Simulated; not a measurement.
Results at the PBE0-D4/def2-TZVP geometry: HOMO energy (PBE/def2-TZVPP) -6.23 eV; LUMO energy (ωB97M-V/def2-TZVPP) 1.10 eV; HOMO–LUMO gap (ωB97M-V/def2-TZVPP) 11.22 eV.

Each molecule was computed in one conformer, which needn't be the lowest.

Question: Which molecule gave them?
A. `[OH][Ga]([OH])[SH]`
B. `C[O][Ga]([NH2])[F]`
C. `[CH3][Ga]([CH3])[F]`
D. `C#[C][Ga]([F])[F]`

Answer: B. The others give `[OH][Ga]([OH])[SH]`: -6.59, 0.95, 11.04; `C#[C][Ga]([F])[F]`: -7.88, 0.11, 11.54; `[CH3][Ga]([CH3])[F]`: -6.70, 1.08, 11.30.

Wall times of runs on species here: PBE0-D4/def2-TZVP vibrational analysis (2 runs), 67 to 70 s each. They ran on 4 threads (processor not recorded). Development build of the program.
